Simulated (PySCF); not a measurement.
An unknown is described by computed data only.

Formula: C2H8O2Si.

- NMR, other nuclei: isotropic shieldings of nuclei other than C and H, by class: 312 (2 O), 380 (1 Si) ppm [GIAO KT2/pcSseg-1]
- XPS: Si2p3/2 107.7, C1s 292.6 (×2), O1s 538.1 (×2), Si1s 1847.8 eV [ΔSCF SCAN, pcX-2 on the ionised atom, pcseg-1 elsewhere, spin-free X2C, 2p3/2 from a spin–orbit splitting computed afterwards within the 2p shell]
- 13C NMR: chemical shifts (computed TMS as zero) by class: 51.4 (2 C) ppm [GIAO KT2/pcSseg-1]
- UV, first state: lowest singlet excitation: 7.19 eV (172 nm, f = 0.000) [TDDFT CAM-B3LYP/def2-SVPD]
- Polarisability: 59.9 au [CAM-B3LYP/def2-SVPD]
- Rotational structure: rotational constants A, B, C: 17.743, 1.779, 1.684 GHz [PBE0-D3(BJ)/def2-SVP]

Electronic properties: PySCF, gas phase, density fitting. Levels stand in brackets. One conformer (not necessarily the lowest) at the PBE0-D3(BJ)/def2-SVP geometry, without solvent, vibrations or thermal averaging. Each NMR value is the plain mean over a class of atoms that symmetry, rotation or inversion makes alike.

**Question.** Propose a structure and show how it fits.

**Answer.** 2 carbons fall into 1 class: carbon bonded to O and 3 H (51.4 ppm, 2 C). The other shieldings belong to: 312 ppm, oxygen bonded to C and Si; 380 ppm, silicon bonded to 2 O and 2 H. The core levels belong to: Si2p3/2 107.7 eV, silicon bonded to 2 O and 2 H; C1s 292.6 eV, carbon bonded to O and 3 H; O1s 538.1 eV, oxygen bonded to C and Si; Si1s 1847.8 eV, silicon bonded to 2 O and 2 H. By its constants the optimised geometry is an asymmetric top. Structure: `[H][Si]([H])(OC)OC` (Si(OMe)2H2). Computed isomers that give other values at the same levels: `COCO[SiH3]` (lowest singlet excitation: 7.54 eV (164 nm, f = 0.001)); `C[Si](C)(O)O` (core binding energies: Si2p3/2 107.2, C1s 290.2 (×2), O1s 538.3 (×2), Si1s 1847.3 eV). The assignments are read from this structure; whether some other isomer fits the data as well wasn't checked.

Timing: 6 timed runs behind this (inputs of 13 atoms) needed 14 to 46 s of wall time each (median 28 s), on one thread of various AMD EPYC, Arm Neoverse and Intel Xeon processors. For example: KT2/pcSseg-1 NMR shielding, 14 s; TDDFT CAM-B3LYP/def2-SVPD (2 runs), 27 to 29 s each; PBE0-D3(BJ)/def2-SVP geometry optimisation, 30 s. Each time covers all that its run computed. The hosts were shared with other jobs.
